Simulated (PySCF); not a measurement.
Two species compared at the same levels of theory.

First species: C4H5F2N.
Z-matrix (Å and degrees, GFN2-xTB geometry), rows numbered from 1:
```
N 
C   1  1.2427
C   2  1.5172  1  139.26
C   3  1.5414  2   89.40  1   179.96
C   2  1.5252  1  129.39  3   179.95
F   5  1.3554  2  115.65  1   -62.24
F   5  1.3554  2  115.66  1    62.30
H   1  1.0178  2  116.34  3    -0.01
H   3  1.0889  2  113.61  1    62.61
H   3  1.0889  2  113.59  1   -62.68
H   4  1.0869  3  115.24  2   115.16
H   4  1.0869  3  115.20  2  -115.15
```

Second species: C₄H₈F₂.
Bonds: C1–C2, C2–C3, C3–F4, C2–C5, C5–F6. Hydrogens: H7, H8, H9 on C1; H10 on C2; H11, H12 on C3; H13, H14 on C5.

Levels: PBE0/def2-SVPD for dipole moment, HOMO energy, LUMO energy, HOMO–LUMO gap, static isotropic polarisability and electronic spatial extent ⟨r²⟩ about the centre of nuclear charge; TDDFT PBE0/def2-SVPD for lowest singlet excitation; TDA PBE0/def2-SVPD for lowest triplet excitation (Tamm–Dancoff); GFN2-xTB for rotational constant A and rotational constant C. Geometries: GFN2-xTB. Each species is one conformer at its optimised geometry, gas phase, non-relativistic unless stated; the electronic structure was computed with PySCF and density fitting.

The conformers computed, where there is a choice (atom-mapped SMILES and torsion angles):
- `[CH3:1][CH:2]([CH2:3][F:4])[CH2:5][F:6]`: C1–C2–C3–F4 -57°, C1–C2–C5–F6 -170°

Values for the first species:

| Quantity | Value |
| --- | --- |
| Dipole moment | 4.22 D |
| HOMO energy | -7.86 eV |
| LUMO energy | -1.26 eV |
| HOMO–LUMO gap | 6.60 eV |
| Lowest singlet excitation | 4.67 eV |
| Lowest triplet excitation (Tamm–Dancoff) | 3.89 eV |
| Static isotropic polarisability | 54.2 au |
| Electronic spatial extent ⟨r²⟩ about the centre of nuclear charge | 636 bohr² |
| Rotational constant A | 3.564 GHz |
| Rotational constant C | 2.164 GHz |

Estimate the same properties for the second species, and the change in each.

```
                                                         property      first     second  second less first
                                                    dipole moment     4.22 D     2.02 D            -2.20 D
                                                      HOMO energy   -7.86 eV   -9.20 eV           -1.34 eV
                                                      LUMO energy   -1.26 eV    0.64 eV           +1.90 eV
                                                    HOMO–LUMO gap    6.60 eV    9.84 eV           +3.24 eV
                                        lowest singlet excitation    4.67 eV    8.66 eV           +3.99 eV
                         lowest triplet excitation (Tamm–Dancoff)    3.89 eV    8.42 eV           +4.53 eV
                                  static isotropic polarisability    54.2 au    51.5 au            -2.7 au
electronic spatial extent ⟨r²⟩ about the centre of nuclear charge  636 bohr²  637 bohr²           +1 bohr²
                                            rotational constant A  3.564 GHz  4.358 GHz         +0.794 GHz
                                            rotational constant C  2.164 GHz  1.978 GHz         -0.186 GHz
```

On the first: The principal polarisabilities are 44.0, 54.5 and 64.2 au; their mean is the isotropic value. S1 lies 1.93 eV below the HOMO–LUMO gap; its leading configuration is HOMO→LUMO, weight 0.99.

On the second: The principal polarisabilities are 47.7, 53.0 and 53.9 au; their mean is the isotropic value. S1 lies 1.18 eV below the HOMO–LUMO gap; its leading configuration is HOMO→LUMO, weight 0.95.

Timing: two timed runs behind this (TDDFT PBE0/def2-SVPD; inputs of 12 to 14 atoms) needed 27 s of wall time each, on one thread of Arm Neoverse V1 or Arm Neoverse V2. The hosts were shared with other jobs, which can slow a run.
